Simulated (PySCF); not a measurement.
Isomers of C7H8ClN, mass 141.035 u with the commonest isotopes. Method used: PBE0/pcSseg-1 in PySCF (dipole) on a GFN2-xTB geometry, gas phase. One conformer each, none proved a minimum here; rigid rotors.

**Question.** Order these by dipole moment, smallest first.
A. `Cc1cc(N)ccc1Cl` (4-chloro-3-methylaniline)
B. `[NH2:1][CH2:2][c:3]1[cH:4][cH:5][cH:6][cH:7][c:8]1[Cl:9]` with H–N1–C2–C3 -64° and 55°, N1–C2–C3–C4 -101° (2-chlorobenzylamine)
C. `[N:1]#[C:2][C@H:3]1[CH2:4][CH2:5]/[C:6](=[CH:7]\[Cl:8])[CH2:9]1` with C2–C3–C4–C5 161°, C3–C4–C5–C6 -30°, C4–C5–C6–C7 -171°, C5–C6–C9–C3 15°

**Answer.** B (2.31 D), C (2.48 D), A (3.32 D).

**Question.** Order these by rotational constant C, largest first.
A. `[NH2:1][CH2:2][c:3]1[cH:4][cH:5][cH:6][cH:7][c:8]1[Cl:9]` with H–N1–C2–C3 -64° and 55°, N1–C2–C3–C4 -101° (2-chlorobenzylamine)
B. `Cc1cc(N)ccc1Cl` (4-chloro-3-methylaniline)
C. `[N:1]#[C:2][C@H:3]1[CH2:4][CH2:5]/[C:6](=[CH:7]\[Cl:8])[CH2:9]1` with C2–C3–C4–C5 161°, C3–C4–C5–C6 -30°, C4–C5–C6–C7 -171°, C5–C6–C9–C3 15°

**Answer.** A (830.7 MHz), B (720.4 MHz), C (547.9 MHz).

**Question.** Order these by rotational constant B, largest first.
A. `[N:1]#[C:2][C@H:3]1[CH2:4][CH2:5]/[C:6](=[CH:7]\[Cl:8])[CH2:9]1` with C2–C3–C4–C5 161°, C3–C4–C5–C6 -30°, C4–C5–C6–C7 -171°, C5–C6–C9–C3 15°
B. `[NH2:1][CH2:2][c:3]1[cH:4][cH:5][cH:6][cH:7][c:8]1[Cl:9]` with H–N1–C2–C3 -64° and 55°, N1–C2–C3–C4 -101°
C. `Cc1cc(N)ccc1Cl` (4-chloro-3-methylaniline)

**Answer.** B (1319 MHz), C (954.1 MHz), A (596.4 MHz).

| SMILES | point group | Ia (u·Å²) | Ib (u·Å²) | Ic (u·Å²) | κ | μa (D) | μb (D) | μc (D) |
| --- | --- | --- | --- | --- | --- | --- | --- | --- |
| N#C[C@H]1CC/C(=C\Cl)C1 | C1 | 98.82 | 847.34 | 922.37 | -0.98 | 2.18 | 0.45 | 1.08 |
| Cc1cc(N)ccc1Cl | – | 175.28 | 529.69 | 701.55 | -0.78 | 3.14 | 0.67 | 0.85 |
| NCc1ccccc1Cl | C1 | 264.83 | 383.23 | 608.36 | -0.09 | 2.25 | 0.15 | 0.48 |

Time and hardware: 3 timed runs behind this (PBE0/pcSseg-1 NMR shielding; inputs of 17 atoms) took 26 to 59 s of wall time each, on one thread of Arm Neoverse N1 (where recorded). Some hosts were shared with other jobs, which can slow a run.
